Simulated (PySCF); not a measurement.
A series of related molecules.

All values: PBE0/pcSseg-1 (PySCF) at GFN2-xTB geometries, gas phase, one conformer each.

Task: Rank by LUMO energy, lowest first.
A. `C/C(=C(/[SiH3])C=O)C(Cl)Cl`
B. `CC#C/C([SiH3])=C(\C)C(Cl)Cl`
C. `CC(=S)/C([SiH3])=C(/C)C(Cl)Cl`
D. `[H]/N=C/C([SiH3])=C(\C)C(Cl)Cl`
E. `C/C(=C/[SiH3])C(Cl)Cl`
F. `C/C(=C(/F)[SiH3])C(Cl)Cl`

Result: A (-2.60 eV), C (-2.39 eV), D (-1.92 eV), B (-1.57 eV), E (-1.21 eV), F (-1.08 eV).

Task: Rank by the highest Hirshfeld charge on any atom, lowest value first.
A. `C/C(=C(\[SiH3])CO)C(Cl)Cl`
B. `C/C(=C(/F)[SiH3])C(Cl)Cl`
C. `[H]/N=C/C([SiH3])=C(\C)C(Cl)Cl`
D. `CC#C/C([SiH3])=C(\C)C(Cl)Cl`

Result: C (+0.243 e), A (+0.284 e), D (+0.313 e), B (+0.324 e).

All values together:

```
                        SMILES                       change      formula  μ (D)  HOMO (eV)  LUMO (eV)  lowest IAO charge (e)  highest IAO charge (e)  lowest Hirshfeld charge (e)  highest Hirshfeld charge (e)
         C/C(=C/[SiH3])C(Cl)Cl                       parent    C4H8Cl2Si   1.85      -7.94      -1.21             -0.433 (C)             +0.582 (Si)                   -0.140 (C)                   +0.309 (Si)
 CC(=S)/C([SiH3])=C(/C)C(Cl)Cl   H on C replaced by C(S)CH3  C6H10Cl2SSi   3.02      -6.53      -2.39             -0.431 (C)             +0.597 (Si)                   -0.126 (C)                   +0.321 (Si)
    C/C(=C(\[SiH3])CCl)C(Cl)Cl     H on C replaced by CH2Cl    C5H9Cl3Si   2.25      -7.77      -1.67             -0.429 (C)             +0.586 (Si)                   -0.127 (C)                   +0.312 (Si)
    C/C(=C(/[SiH3])C=O)C(Cl)Cl       H on C replaced by CHO   C5H8Cl2OSi   1.65      -7.93      -2.60             -0.443 (C)             +0.601 (Si)                   -0.196 (O)                   +0.293 (Si)
     C/C(=C(\[SiH3])CO)C(Cl)Cl     H on C replaced by CH2OH  C5H10Cl2OSi   0.70      -7.31      -1.06             -0.539 (O)             +0.609 (Si)                   -0.186 (O)                   +0.284 (Si)
C/C(=C(\[SiH3])C[SiH3])C(Cl)Cl   H on C replaced by CH2SiH3  C5H12Cl2Si2   2.01      -7.25      -1.13             -0.532 (C)             +0.606 (Si)                   -0.157 (C)                   +0.318 (Si)
C/C(=C(\[SiH3])C(Cl)Cl)C(Cl)Cl     H on C replaced by CHCl2    C5H8Cl4Si   3.00      -7.96      -1.96             -0.433 (C)             +0.594 (Si)                   -0.127 (C)                   +0.320 (Si)
      C/C(=C(/F)[SiH3])C(Cl)Cl         H on C replaced by F   C4H7Cl2FSi   2.58      -7.67      -1.08             -0.422 (C)             +0.591 (Si)                   -0.124 (C)                   +0.324 (Si)
   CC#C/C([SiH3])=C(\C)C(Cl)Cl  H on C replaced by propynyl   C7H10Cl2Si   2.98      -6.89      -1.57             -0.435 (C)             +0.598 (Si)                   -0.132 (C)                   +0.313 (Si)
[H]/N=C/C([SiH3])=C(\C)C(Cl)Cl     H on C replaced by CH=NH   C5H9Cl2NSi   4.48      -7.53      -1.92             -0.427 (C)             +0.594 (Si)                   -0.176 (N)                   +0.243 (Si)
```

Conformers: `[CH3:1]/[C:2](=[CH:3]/[SiH3:4])[CH:5]([Cl:6])[Cl:7]` with C1–C2–C5–Cl6 59°; `[CH3:1][C:2](=[S:3])/[C:4]([SiH3:5])=[C:6](/[CH3:7])[CH:8]([Cl:9])[Cl:10]` with C1–C2–C4–Si5 79°, C4–C6–C8–Cl9 -133°; `[CH3:1]/[C:2](=[C:3](\[SiH3:4])[CH2:5][Cl:6])[CH:7]([Cl:8])[Cl:9]` with C2–C3–C5–Cl6 75°, C1–C2–C7–Cl8 -77°; `[CH3:1]/[C:2](=[C:3](/[SiH3:4])[CH:5]=[O:6])[CH:7]([Cl:8])[Cl:9]` with C2–C3–C5–O6 -178°, C1–C2–C7–Cl8 62°; `[CH3:1]/[C:2](=[C:3](\[SiH3:4])[CH2:5][OH:6])[CH:7]([Cl:8])[Cl:9]` with C2–C3–C5–O6 158°, C3–C5–O6–H 167°, C1–C2–C7–Cl8 -128°; `[CH3:1]/[C:2](=[C:3](\[SiH3:4])[CH2:5][SiH3:6])[CH:7]([Cl:8])[Cl:9]` with C2–C3–C5–Si6 -87°, C1–C2–C7–Cl8 71°; `[CH3:1]/[C:2](=[C:3](\[SiH3:4])[CH:5]([Cl:6])[Cl:7])[CH:8]([Cl:9])[Cl:10]` with C2–C3–C5–Cl6 64°, C1–C2–C8–Cl9 -67°; `[CH3:1]/[C:2](=[C:3](/[F:4])[SiH3:5])[CH:6]([Cl:7])[Cl:8]` with C1–C2–C6–Cl7 -60°; `[CH3:1][C:2]#[C:3]/[C:4]([SiH3:5])=[C:6](\[CH3:7])[CH:8]([Cl:9])[Cl:10]` with C4–C6–C8–Cl9 -127°; `[H]/[N:6]=[CH:5]/[C:3](=[C:2](\[CH3:1])[CH:7]([Cl:8])[Cl:9])[SiH3:4]` with C2–C3–C5–N6 172°, C1–C2–C7–Cl8 -121°.

Task: Give the shifts from the parent, `C/C(=C/[SiH3])C(Cl)Cl`.

Result: 
| SMILES | change in μ (D) | change in HOMO (eV) | change in LUMO (eV) |
| --- | --- | --- | --- |
| CC(=S)/C([SiH3])=C(/C)C(Cl)Cl | +1.17 | +1.41 | -1.18 |
| C/C(=C(\[SiH3])CCl)C(Cl)Cl | +0.40 | +0.17 | -0.46 |
| C/C(=C(/[SiH3])C=O)C(Cl)Cl | -0.20 | +0.01 | -1.39 |
| C/C(=C(\[SiH3])CO)C(Cl)Cl | -1.15 | +0.63 | +0.15 |
| C/C(=C(\[SiH3])C[SiH3])C(Cl)Cl | +0.16 | +0.69 | +0.08 |
| C/C(=C(\[SiH3])C(Cl)Cl)C(Cl)Cl | +1.15 | -0.02 | -0.75 |
| C/C(=C(/F)[SiH3])C(Cl)Cl | +0.73 | +0.27 | +0.13 |
| CC#C/C([SiH3])=C(\C)C(Cl)Cl | +1.13 | +1.05 | -0.36 |
| [H]/N=C/C([SiH3])=C(\C)C(Cl)Cl | +2.63 | +0.41 | -0.71 |

Time and hardware: 10 timed runs behind this (PBE0/pcSseg-1 NMR shielding; inputs of 15 to 21 atoms) took 50 s to 2.4 min of wall time each (median 97 s), on one thread of Arm Neoverse N1. The hosts were shared with other jobs, which can slow a run.
